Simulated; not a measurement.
Results of a calculation; reference values are marked as such.
Neutral roentgenium, 111 electrons, occupied as [Rn] 5f14 6d10 7s1 (a chosen configuration; the ground configuration is not known).

Code: a radial shooting solver on a logarithmic mesh with Libxc functionals. Model: non-relativistic Kohn-Sham, XLYP, spin-polarised, spherical densities, point nucleus; open shells are filled with parallel spins first (spin-orbit coupling, left out, can overturn this in heavy ions); relativity is left out, which matters for an element this heavy.

Energy parts (eV):
| part | energy |
|---|---|
| total | -1090739.24 |
| kinetic | 1090590.87 |
| electron-nucleus | -2586051.18 |
| Hartree | 420899.49 |
| exchange-correlation | -16178.41 |

Orbitals (lengths in bohr, moments of r in powers of bohr; <r^-3> diverges for s and p1/2; r(90%) holds 90 % of the orbital's charge):
orbital	occ.	eigenvalue (eV)	<r^4>	r(90%)	<r>	<r^-3>
1s up	1	-148362.5	1.536e-07	0.0242	0.01361	-
1s down	1	-148362.5	1.536e-07	0.0242	0.01361	-
2s up	1	-26732.80	0.00002333	0.0865	0.05655	-
2s down	1	-26732.80	0.00002333	0.0865	0.05655	-
2p up	3	-26024.35	0.00001430	0.0766	0.04759	50550
2p down	3	-26024.35	0.00001430	0.0766	0.04759	50550
3s up	1	-7174.304	0.0007080	0.202	0.1388	-
3s down	1	-7174.302	0.0007080	0.202	0.1388	-
3p up	3	-6812.904	0.0006027	0.194	0.1310	11910
3p down	3	-6812.901	0.0006027	0.194	0.1310	11910
3d up	5	-6136.904	0.0003700	0.173	0.1127	2211
3d down	5	-6136.903	0.0003700	0.173	0.1127	2211
4s up	1	-2006.630	0.01197	0.406	0.2868	-
4s down	1	-2006.626	0.01197	0.406	0.2868	-
4p up	3	-1828.812	0.01184	0.406	0.2838	3364
4p down	3	-1828.808	0.01184	0.406	0.2838	3364
4d up	5	-1494.374	0.01120	0.403	0.2749	587.8
4d down	5	-1494.370	0.01120	0.403	0.2749	587.8
4f up	7	-1023.050	0.009050	0.383	0.2534	166.4
4f down	7	-1023.047	0.009050	0.383	0.2534	166.4
5s up	1	-480.3765	0.1712	0.787	0.5619	-
5s down	1	-480.3696	0.1712	0.787	0.5619	-
5p up	3	-402.8889	0.1926	0.812	0.5754	940.5
5p down	3	-402.8814	0.1926	0.812	0.5754	940.5
5d up	5	-262.1481	0.2545	0.874	0.6081	146.7
5d down	5	-262.1392	0.2545	0.874	0.6081	146.7
5f up	7	-82.7984	0.5281	1.05	0.6985	31.00
5f down	7	-82.7867	0.5280	1.05	0.6985	31.00
6s up	1	-71.3897	3.556	1.68	1.191	-
6s down	1	-71.3772	3.549	1.68	1.191	-
6p up	3	-46.3497	5.311	1.86	1.301	174.7
6p down	3	-46.3272	5.282	1.86	1.300	174.8
6d up	5	-8.5071	26.56	2.75	1.790	15.53
6d down	5	-8.3750	25.83	2.72	1.779	15.73
7s up	1	-3.9646	399.1	5.50	3.662	-
7s down	0	-3.6368	424.5	5.61	3.720	-
7p up	0	-1.0425	2422	8.63	5.461	5.572

The highest occupied level is 7s up at -3.965 eV. Virial ratio -V/T = 2.00014. The electron density at the nucleus is 9.934e+05 e/bohr^3. Summed over all electrons, <r^2> = 85.39 bohr^2, which gives a Langevin (diamagnetic) susceptibility term of -67.6 x 10^-6 cm^3/mol. Spin moment in Bohr magnetons: 1. The density falls to 0.001 e/bohr^3 at r = 4.57 bohr. The spin density at the nucleus is 15.61 e/bohr^3 (1s 0.03, 2s 0.01, 3s 0.01, 4s 0.00, 5s -0.01, 6s -0.02, 7s 15.59).

Cost: the calculation behind this took 0.43 s of wall time on one thread (processor not recorded).
